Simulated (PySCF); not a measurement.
# No (nobelium, neutral) across methods

[Rn] 5f13 6d1 7s2, one real determinant (an excited configuration). All numbers are calculated (PySCF 2.14, scalar relativity by spin-free X2C-1e, in cc-pVDZ-X2C (9s8p6d4f1g, 100 functions)).

```csv
method,E (hartree),mean ε 7s α (eV),mean ε 7s β (eV),mean ε 6d α (eV),Σ⟨r²⟩ (bohr²),⟨S²⟩
r2SCAN,-36580.30,-5.138,-4.692,-2.312,88.80,2.002
UHF,-36569.84590,-6.787,-6.032,-4.836,90.95,2.004
LDA,-36560.85,-5.293,-4.892,-1.977,88.00,2.001
PBE,-36582.15,-5.093,-4.661,-1.960,88.71,2.001
```

**Question.** Estimate the same row for PBE0.

**Answer.** E (hartree) = -36580.70; mean ε 7s α (eV) = -5.673; mean ε 7s β (eV) = -5.212; mean ε 6d α (eV) = -2.791; Σ⟨r²⟩ (bohr²) = 88.68; ⟨S²⟩ = 2.001.

⟨L²⟩ = 18.05 against 30 for a pure H term, so this real determinant mixes terms. Spin-orbit coupling, absent here, splits the open shell strongly.
